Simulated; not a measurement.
The numbers below are computed, except where a source is named.
Pa V, 87 electrons, occupied as [Rn] 5f1.

Level of theory: non-relativistic Kohn-Sham, RPBE, spin-polarised, spherical densities, point nucleus; open shells are filled with parallel spins first (spin-orbit coupling, left out, can overturn this in heavy ions); relativity is left out, which matters for an element this heavy (a radial shooting solver on a logarithmic mesh with Libxc functionals).

Energy parts (hartree):
part                       energy
total                 -25008.9756
kinetic                25003.9556
electron-nucleus      -59204.7156
Hartree                 9618.4042
exchange-correlation    -426.6198

Orbitals (lengths in bohr, moments of r in powers of bohr; r(90%) holds 90 % of the orbital's charge):
orbital	occ.	eigenvalue (hartree)	<r^2>	r(90%)
1s down	1	-3610.027	0.0003689	0.0295
1s up	1	-3610.027	0.0003689	0.0295
2s up	1	-625.6095	0.005671	0.107
2s down	1	-625.6093	0.005671	0.107
2p up	3	-605.0173	0.004165	0.0946
2p down	3	-605.0172	0.004165	0.0946
3s up	1	-157.9797	0.03424	0.252
3s down	1	-157.9747	0.03424	0.252
3p up	3	-147.9475	0.03126	0.244
3p down	3	-147.9429	0.03126	0.244
3d up	5	-129.2244	0.02368	0.220
3d down	5	-129.2211	0.02368	0.220
4s up	1	-40.55257	0.1547	0.528
4s down	1	-40.55084	0.1547	0.528
4p up	3	-35.94767	0.1556	0.533
4p down	3	-35.94581	0.1556	0.533
4d up	5	-27.37650	0.1551	0.542
4d down	5	-27.37418	0.1551	0.542
4f up	7	-15.53202	0.1481	0.550
4f down	7	-15.52818	0.1480	0.550
5s up	1	-9.89717	0.6609	1.08
5s down	1	-9.87827	0.6601	1.08
5p up	3	-8.13479	0.7234	1.14
5p down	3	-8.11433	0.7223	1.14
5d up	5	-5.06803	0.9099	1.30
5d down	5	-5.04437	0.9086	1.30
6s up	1	-2.55732	3.056	2.33
6s down	1	-2.53888	3.075	2.34
6p up	3	-2.03390	3.699	2.58
6p down	3	-2.01906	3.725	2.59
5f up	1	-1.65368	1.892	1.96
5f down	0	-1.62882	1.908	1.97

The highest occupied level is 5f up at -44.999 eV. Summed over all electrons, <r^2> = 50.44 bohr^2, which gives a Langevin (diamagnetic) susceptibility term of -40 x 10^-6 cm^3/mol. Virial ratio -V/T = 2.00020. The electron density at the nucleus is 5.438e+05 e/bohr^3. The spin density at the nucleus is -0.0133 e/bohr^3 (1s 0.0012, 2s -0.0432, 3s -0.1480, 4s 0.0744, 5s -0.8508, 6s 0.9531). Spin moment in Bohr magnetons: 1.

Run time: the calculation behind this took 0.26 s of wall time on one thread (processor not recorded).
